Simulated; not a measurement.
All-electron atom: the selenium ion Se3+ in [Ar] 3d10 4s2 4p1 (the NIST ground configuration).

All-electron calculation, scalar-relativistic Kohn-Sham, SCAN, spin-unpolarised, spherical densities, finite nucleus; meta-GGA in the generalised Kohn-Sham scheme; Fermi nuclear charge, rms radius 4.14 fm. Program: a radial shooting solver on a logarithmic mesh with Libxc functionals.

Energy parts (eV):
total: -66076.503
kinetic: 67430.980
electron-nucleus: -158173.124
Hartree: 27042.726
exchange-correlation: -2377.085

Orbitals (lengths in bohr, moments of r in powers of bohr; <r^-3> diverges for s and p1/2; r(90%) holds 90 % of the orbital's charge):
1s: occ. 2; eigenvalue (eV) -12576.05; r(90%) 0.0788; <1/r> 34.56
2s: occ. 2; eigenvalue (eV) -1658.351; r(90%) 0.303; <1/r> 7.649
2p: occ. 6; eigenvalue (eV) -1460.693; r(90%) 0.279; <1/r> 7.475; <r^-3> 1228
3s: occ. 2; eigenvalue (eV) -256.1349; r(90%) 0.852; <1/r> 2.494
3p: occ. 6; eigenvalue (eV) -193.4700; r(90%) 0.899; <1/r> 2.338; <r^-3> 174.3
3d: occ. 10; eigenvalue (eV) -90.6142; r(90%) 1.04; <1/r> 2.039; <r^-3> 20.05
4s: occ. 2; eigenvalue (eV) -49.9275; r(90%) 2.40; <1/r> 0.8029
4p: occ. 1; eigenvalue (eV) -36.4526; r(90%) 2.75; <1/r> 0.6972; <r^-3> 17.65

The highest occupied level is 4p at -36.453 eV. The electron density at the nucleus is 4.026e+04 e/bohr^3 (large components only).

Run time: the run behind this took 0.11 s of wall time on one thread (processor not recorded).
